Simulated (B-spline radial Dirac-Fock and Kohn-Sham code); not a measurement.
Ionisation of each subshell: No⁵⁷⁺

System: No⁵⁷⁺, [Kr] 4d9; nuclear rms radius 5.8989 fm (A = 259).

Method: multi-electron Dirac-Fock with separately optimised hole states, Breit and Lamb-shift corrections added in first order. Computed with a radial atomic solver. Correlation and solid-state effects are left out. Energies are counted from the vacuum level. Subshells whose hole state is unreliable or did not converge are left out.

All terms are in eV, carry their sign (relaxation lowers the binding energy) and add up to the binding energy; ⟨r⟩ is the mean radius of the orbital in the initial state.

```csv
subshell,−ε (Koopmans),relaxation,Breit,QED,binding energy,⟨r⟩ (bohr)
1s,153456.3,-79.92,-695.19,-372.20,152309.0,0.012
2s,32528.0,-34.17,-93.42,-66.18,32334.3,0.048
2p1/2,31563.8,-40.73,-153.74,-9.04,31360.3,0.038
2p3/2,25070.9,-32.43,-75.58,-9.48,24953.4,0.050
3s,10766.4,-10.29,-20.74,-15.74,10719.7,0.124
3p1/2,10330.4,-11.68,-33.59,-2.67,10282.4,0.116
3p3/2,8750.1,-8.95,-16.06,-2.80,8722.3,0.136
3d3/2,8091.9,-11.50,-14.48,0.93,8066.8,0.117
4s,4831.6,-1.83,-6.61,-5.01,4818.1,0.255
4p1/2,4628.0,-2.03,-10.42,-0.81,4614.7,0.250
4p3/2,4118.0,-1.52,-4.82,-0.92,4110.7,0.280
4d,3752.4,-1.66,-3.38,0.13,3747.5,0.276
```

For the deepest level, K (1s), the Breit terms make up -0.456 % of the binding energy, QED -0.244 % and orbital relaxation -0.052 %.

Spin-orbit splittings: 2p 6406.9 eV, 3p 1560.2 eV, 4p 504.0 eV.

Going to the tabulated ground configuration of the next ion removes an electron from N4,5 (4d), computed at 3747.5 eV. NIST lists 3705 ± 6 eV as the ionisation energy of this species (theoretical), -42.52 eV from the computed value. Where a p, d or f shell is open in either ion the computed value averages over both j values and all terms, while the table refers to the lowest levels; that difference holds spin-orbit splitting (largest in heavy or highly charged ions), term energies where several electrons share open shells, and correlation, and it can reach 10 % or more.
